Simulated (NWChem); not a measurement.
The numbers come from NWChem runs, not from measurements. System: CH3NOSi, charge 0, spin multiplicity 1, at a geometry optimised with PBE0/def2-SVP. The structure started from a generated list of species. Level: B3LYP/def2-SVPD, VWN1-RPA local correlation.

Input file:

```
start mol
memory heap 200 mb stack 900 mb global 1100 mb
geometry units angstroms nocenter noautoz
  C      1.165748    -0.016936     0.000000
  N      0.522779    -1.128508     0.000000
  Si    -0.900710    -0.070164     0.000000
  O      0.395338     1.110131     0.000000
  H      2.257722     0.130944     0.000000
  H     -1.732213    -0.014261     1.228798
  H     -1.732213    -0.014261    -1.228798
  symmetry group Cs
end
basis spherical
  * library def2-svpd
end
dft
  xc b3lyp
  semidirect memsize 60000000 filesize 0
  iterations 100
end
task dft energy
```

NWChem printed:

```
             Northwest Computational Chemistry Package (NWChem) 7.3.0
             --------------------------------------------------------

                                NWChem Input Module
                                -------------------

 Scaling coordinates for geometry "geometry" by  1.889725989
 (inverse scale =  0.529177249)

 Turning off AUTOSYM since
 SYMMETRY directive was detected!

                             Geometry "geometry" -> ""
                             -------------------------

 Output coordinates in angstroms (scale by  1.889725989 to convert to a.u.)

  No.       Tag          Charge          X              Y              Z
 ---- ---------------- ---------- -------------- -------------- --------------
    1 C                    6.0000     1.16574800    -0.01693600     0.00000000
    2 N                    7.0000     0.52277900    -1.12850800     0.00000000
    3 Si                  14.0000    -0.90071000    -0.07016400     0.00000000
    4 O                    8.0000     0.39533800     1.11013100     0.00000000
    5 H                    1.0000     2.25772200     0.13094400     0.00000000
    6 H                    1.0000    -1.73221300    -0.01426100     1.22879800
    7 H                    1.0000    -1.73221300    -0.01426100    -1.22879800

 Effective nuclear repulsion energy (a.u.)     160.8868414695

            Nuclear Dipole moment (a.u.)
            ----------------------------
        X                 Y               Z
 ---------------- ---------------- ----------------
     0.0000018897     0.0000037795     0.0000000000

      Symmetry information
      --------------------

 Group name             Cs
 Group number              2
 Group order               2
 No. of unique centers     6

      Symmetry unique atoms

     1    2    3    4    5    6


 Summary of "ao basis" -> "" (spherical)
 ------------------------------------------------------------------------------
       Tag                 Description            Shells   Functions and Types
 ---------------- ------------------------------  ------  ---------------------
 *                         def2-svpd                  on all atoms

                                 NWChem DFT Module
                                 -----------------

 Summary of "ao basis" -> "ao basis" (spherical)
 ------------------------------------------------------------------------------
       Tag                 Description            Shells   Functions and Types
 ---------------- ------------------------------  ------  ---------------------
 C                         def2-svpd                 8       20   4s2p2d
 N                         def2-svpd                 8       20   4s2p2d
 Si                        def2-svpd                10       24   5s3p2d
 O                         def2-svpd                 9       23   4s3p2d
 H                         def2-svpd                 4        8   2s2p

 Summary of "ao basis" -> "ao basis" (spherical)
 ------------------------------------------------------------------------------
       Tag                 Description            Shells   Functions and Types
 ---------------- ------------------------------  ------  ---------------------
 C                         def2-svpd                 8       20   4s2p2d
 N                         def2-svpd                 8       20   4s2p2d
 Si                        def2-svpd                10       24   5s3p2d
 O                         def2-svpd                 9       23   4s3p2d
[...]
 d= 0,ls=0.0,diis     6   -459.1860755534 -1.69D-03  8.48D-04  8.54D-03     2.4
 d= 0,ls=0.0,diis     7   -459.1869827285 -9.07D-04  3.20D-04  3.24D-04     2.6
 d= 0,ls=0.0,diis     8   -459.1869077551  7.50D-05  2.10D-04  9.99D-04     2.8
 d= 0,ls=0.0,diis     9   -459.1870227368 -1.15D-04  5.73D-05  3.87D-05     3.1
 d= 0,ls=0.0,diis    10   -459.1870270622 -4.33D-06  6.98D-06  9.21D-07     3.3
 d= 0,ls=0.0,diis    11   -459.1870271451 -8.29D-08  3.72D-06  1.75D-07     3.5

         Total DFT energy =     -459.187027145115
      One electron energy =     -950.722615842093
           Coulomb energy =      373.607895689453
    Exchange-Corr. energy =      -42.959148461999
 Nuclear repulsion energy =      160.886841469524

 Numeric. integr. density =       38.000000378002

     Total iterative time =      3.3s

                  Occupations of the irreducible representations
                  ----------------------------------------------

                     irrep           alpha         beta
                     --------     --------     --------
                     a'               15.0         15.0
                     a"                4.0          4.0

                       DFT Final Molecular Orbital Analysis
                       ------------------------------------

 Vector   17  Occ=2.000000D+00  E=-3.648697D-01  Symmetry=a'
              MO Center=  2.4D-01,  7.6D-02,  4.2D-13, r^2= 3.0D+00
   Bfn.  Coefficient  Atom+Function         Bfn.  Coefficient  Atom+Function
  ----- ------------  ---------------      ----- ------------  ---------------
    69      0.310683  4 O  px                25     -0.261088  2 N  px
    88     -0.242327  5 H  s                 52     -0.229020  3 Si px
     5     -0.223991  1 C  px                49     -0.214115  3 Si px
    72      0.201994  4 O  px                70      0.183523  4 O  py
    26     -0.160967  2 N  py                96      0.150723  6 H  s

 Vector   18  Occ=2.000000D+00  E=-2.971857D-01  Symmetry=a"
              MO Center=  5.0D-01, -1.1D-01, -1.1D-15, r^2= 1.9D+00
   Bfn.  Coefficient  Atom+Function         Bfn.  Coefficient  Atom+Function
  ----- ------------  ---------------      ----- ------------  ---------------
    71      0.423851  4 O  pz                27      0.418679  2 N  pz
    74      0.311216  4 O  pz                30     -0.287011  2 N  pz
     7     -0.207171  1 C  pz                10     -0.096795  1 C  pz
    61      0.071981  3 Si d -1              56      0.058154  3 Si d -1
    17      0.044210  1 C  d -1              63      0.044171  3 Si d  1

 Vector   19  Occ=2.000000D+00  E=-2.886081D-01  Symmetry=a'
              MO Center=  5.5D-01, -7.5D-01,  7.4D-16, r^2= 2.0D+00
   Bfn.  Coefficient  Atom+Function         Bfn.  Coefficient  Atom+Function
  ----- ------------  ---------------      ----- ------------  ---------------
    26      0.419173  2 N  py                24      0.403742  2 N  s
    44     -0.350759  3 Si s                 70     -0.302799  4 O  py
    25     -0.263945  2 N  px                29     -0.233132  2 N  py
    73     -0.217593  4 O  py                22      0.191204  2 N  s
    53      0.191385  3 Si py                89     -0.183646  5 H  s

 Vector   20  Occ=0.000000D+00  E=-3.553407D-02  Symmetry=a'
              MO Center= -1.3D+00, -6.1D-02, -4.4D-14, r^2= 3.8D+00
   Bfn.  Coefficient  Atom+Function         Bfn.  Coefficient  Atom+Function
  ----- ------------  ---------------      ----- ------------  ---------------
     4      0.428837  1 C  s                 24     -0.391002  2 N  s
    60     -0.354512  3 Si d -2              23      0.324081  2 N  s
    50      0.305195  3 Si py                67     -0.254113  4 O  s
    76      0.245895  4 O  py                53      0.202351  3 Si py
    45     -0.184632  3 Si s                 75     -0.164692  4 O  px

 Vector   21  Occ=0.000000D+00  E=-2.446747D-02  Symmetry=a"
              MO Center=  7.8D-01, -2.2D-01, -1.2D-14, r^2= 2.6D+00
   Bfn.  Coefficient  Atom+Function         Bfn.  Coefficient  Atom+Function
  ----- ------------  ---------------      ----- ------------  ---------------
     7      0.520123  1 C  pz                10      0.373158  1 C  pz
    27      0.324645  2 N  pz                54     -0.312166  3 Si pz
    30     -0.289961  2 N  pz                97      0.236894  6 H  s
   105     -0.236894  7 H  s                 71     -0.195377  4 O  pz
    74     -0.168648  4 O  pz                95      0.144665  5 H  pz

 Vector   22  Occ=0.000000D+00  E= 1.161661D-02  Symmetry=a'
              MO Center= -6.4D-01, -6.7D-02,  3.6D-13, r^2= 7.6D+00
   Bfn.  Coefficient  Atom+Function         Bfn.  Coefficient  Atom+Function
  ----- ------------  ---------------      ----- ------------  ---------------
    44      2.832048  3 Si s                 45     -1.995228  3 Si s
     4     -1.481243  1 C  s                 89      1.413968  5 H  s
     3     -0.923195  1 C  s                 20     -0.511840  1 C  d  2
    62     -0.357728  3 Si d  0              52      0.252726  3 Si px
    93     -0.225555  5 H  px                97     -0.223421  6 H  s

 center of mass
 --------------
 x =   0.03152121 y =  -0.00282463 z =   0.00000000

 moments of inertia (a.u.)
 ------------------
         145.512062924111          -2.282824957613           0.000000000000
          -2.282824957613         212.621445819853           0.000000000000
           0.000000000000           0.000000000000         336.396299710098

     Multipole analysis of the density
     ---------------------------------

     L   x y z        total         alpha         beta         nuclear
     -   - - -        -----         -----         ----         -------
     0   0 0 0     -0.000000    -19.000000    -19.000000     38.000000

     1   1 0 0     -0.448118     -0.224060     -0.224060      0.000002
     1   0 1 0      0.292210      0.146103      0.146103      0.000004
     1   0 0 1      0.000000      0.000000      0.000000      0.000000

     2   2 0 0    -19.169873    -69.888721    -69.888721    120.607569
     2   1 1 0      1.092822     -0.333214     -0.333214      1.759250
     2   1 0 1     -0.000000     -0.000000     -0.000000      0.000000
     2   0 2 0    -27.392033    -47.374786    -47.374786     67.357539
     2   0 1 1     -0.000000     -0.000000     -0.000000      0.000000
     2   0 0 2    -22.918356    -16.851287    -16.851287     10.784218

 Task  times  cpu:        3.5s     wall:        3.5s

 Total times  cpu:        3.6s     wall:        3.6s
```
